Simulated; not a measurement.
The gradient vanishes at this geometry of CH5 (point group D3h).

```xyz
6

C      0.0000     0.0000     0.0003
H      0.0000     0.0000     1.0859
H      0.9405     0.0000    -0.5421
H      0.0000     1.3468    -0.0009
H     -0.9405     0.0000    -0.5421
H      0.0000    -1.3468    -0.0009
```
Charge 0, spin multiplicity 2.

Problem. A frequency calculation with CAM-B3LYP/def2-TZVP, unrestricted as run follows. What does it show?

Solution. First-order saddle, 1815i cm⁻¹. Vibrational wavenumbers (cm⁻¹): 1815i, 858, 859, 1343, 1344, 1347, 1412, 1412, 1563, 3016, 3195, 3196. The lowest imaginary mode moves mainly H4, H6. Stepping along it and relaxing lowers the energy by 34.8 kcal/mol: it ends as a complex of CH4 + H (closest contact H2···H6 3.3 Å), SMILES C.[H], and the point group is then C3v (minimum of the loosely bound pieces). At the final point <S²> = 0.75. At the end point: Which piece holds the spin is not read from the run. At the end point: Distances between the pieces and their soft modes are only loosely converged.
